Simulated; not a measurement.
Cu(IH)(SMe) (C₄H₇CuN₂S). The state is a singlet with charge 0. Geometry r2SCAN-D4/def2-SVP; atoms count from 1.

```xyz
15

C    -0.378    0.654   -0.489
C    -1.263    1.025   -2.568
C    -2.291    1.086   -1.672
C     2.188   -1.855    2.661
Cu    0.818    0.305    0.905
N    -0.128    0.763   -1.825
N    -1.725    0.858   -0.432
S     2.205   -0.023    2.511
H     0.807    0.662   -2.204
H    -1.253    1.146   -3.648
H    -3.352    1.270   -1.817
H    -2.231    0.843    0.446
H     1.191   -2.245    2.920
H     2.879   -2.137    3.472
H     2.531   -2.354    1.741
```

Estimate the Mulliken populations from the PBE0/def2-TZVP orbitals of the program.


```tsv
atom	charge (e)	d electrons
C1	0.08	–
C2	-0.08	–
C3	-0.08	–
C4	-0.33	–
Cu5	-0.10	9.83
N6	-0.19	–
N7	-0.19	–
S8	-0.32	–
H9	0.26	–
H10	0.17	–
H11	0.17	–
H12	0.26	–
H13	0.12	–
H14	0.13	–
H15	0.12	–
```
Mulliken values depend strongly on the basis.

And the Mayer bond orders between heavy atoms (over 0.3)?

C1–Cu5 0.82 (1.87 Å); Cu5–S8 1.09 (2.15 Å); C1–N6 1.29 (1.36 Å); C1–N7 1.29 (1.36 Å); C2–C3 1.71 (1.36 Å); C2–N6 1.15 (1.38 Å); C3–N7 1.15 (1.38 Å); C4–S8 1.01 (1.84 Å).
